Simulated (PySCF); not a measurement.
Compound: WCp(SH)(CO)3, C8H6O3SW (singlet state).
Geometry (PBE0-D3(BJ)/def2-SVP, Å), atoms numbered from 1 in this order:
```
atom  x, y, z in Å
W1    -0.1196    0.1308   -0.4974
C2    -0.8065    0.5146    1.6823
C3     0.5257    1.0211    1.6149
C4     1.3918   -0.0788    1.3858
C5     0.6169   -1.2626    1.2921
C6    -0.7498   -0.8992    1.4804
H7    -1.7015    1.0962    1.8977
H8     0.8273    2.0595    1.7406
H9     2.4674   -0.0126    1.2381
H10    0.9993   -2.2688    1.1289
H11   -1.5945   -1.5856    1.5122
S12    2.0504    0.5168   -1.7279
H13    2.3749   -0.7416   -2.1015
C14   -0.3709    1.8610   -1.4838
O15   -0.5248    2.8707   -2.0048
C16   -2.0363    0.0878   -1.0557
O17   -3.1361    0.0618   -1.3899
C18   -0.1397   -1.2668   -1.9242
O19   -0.1366   -2.1106   -2.7033
```

Method used: TDDFT B3LYP/def2-SVPD, vertical, gas phase, core orbitals frozen in the response, def2 core potentials past Kr (PySCF). Spin–orbit coupling is left out.

Computed states:

| state | E (eV) | f |
| --- | --- | --- |
| S1 | 2.70 | 0.013 |
| S2 | 3.17 | 0.0020 |
| S3 | 3.53 | 0.013 |
| S4 | 3.82 | 0.0013 |
| S5 | 3.90 | 0.0013 |
| S6 | 3.98 | 0.0001 |
| S7 | 4.14 | 0.0013 |
| S8 | 4.54 | 0.0070 |
| S9 | 4.60 | 0.0001 |
| S10 | 4.74 | 0.0042 |

Each state is given a Gaussian of 0.5 eV full width at half maximum, with ε(max) = 2.175×10⁸ f / Δν̃ (Δν̃ the width in cm⁻¹). The width is an assumption, not a result. The curve ends short of the highest state used, and states not computed would add to its high-energy end.

Question: What does the envelope look like, and where are its maxima?

Answer: 
| E (eV) | ε (L mol⁻¹ cm⁻¹) |
| --- | --- |
| 1.95 | 1 |
| 2.02 | 5 |
| 2.10 | 14 |
| 2.17 | 33 |
| 2.25 | 79 |
| 2.32 | 150 |
| 2.40 | 273 |
| 2.48 | 430 |
| 2.55 | 571 |
| 2.63 | 693 |
| 2.70 | 732 |
| 2.78 | 691 |
| 2.85 | 596 |
| 2.93 | 465 |
| 3.01 | 360 |
| 3.08 | 315 |
| 3.16 | 331 |
| 3.23 | 398 |
| 3.31 | 520 |
| 3.38 | 639 |
| 3.46 | 748 |
| 3.54 | 791 |
| 3.61 | 760 |
| 3.69 | 663 |
| 3.76 | 550 |
| 3.84 | 425 |
| 3.91 | 336 |
| 3.99 | 264 |
| 4.07 | 224 |
| 4.14 | 216 |

Maxima: 459 nm (2.70 eV), ε about 730, made up of S1 (99%); 350 nm (3.54 eV), ε about 790, made up of S3 (91%) (ε in L mol⁻¹ cm⁻¹; maxima over ε = 5, shares over 10%). At its high-energy end, 4.14 eV, the curve is still rising (ε about 220, from S4, S5, S7 and S8).

Question: On this curve, what absorbance would a 10⁻⁵ mol/L sample give at 532 nm over a 1 cm path?

Answer: 532 nm is 2.331 eV, where ε is about 160 L mol⁻¹ cm⁻¹, so A = ε c l ≈ 0.0016 (Beer–Lambert, with the gas-phase spectrum and the assumed width).

Question: Does any computed singlet lie in the visible range?

Answer: 2 computed singlets (S1 to S2) lie in the visible range (380 to 750 nm), the largest f among them at 460 nm, f = 0.013; light of that wavelength is blue, and its complementary colour is yellow; a Tamm–Dancoff triplet lies at 546 nm, without intensity as long as spin–orbit coupling is left out.

Question: What would ε be at 3.54 eV, the highest of these maxima, with half the width (0.25 eV)?

Answer: About 1440 L mol⁻¹ cm⁻¹ against 791, a factor of about 1.8; a lone state at its own centre would give exactly 2.

Timing: the TDDFT B3LYP/def2-SVPD run behind this (19 atoms in its input) took 2.1 min on 2 threads of Intel Xeon Platinum 8375C, with a peak memory of 2.2 GiB. The host was shared with other jobs, which can slow a run.
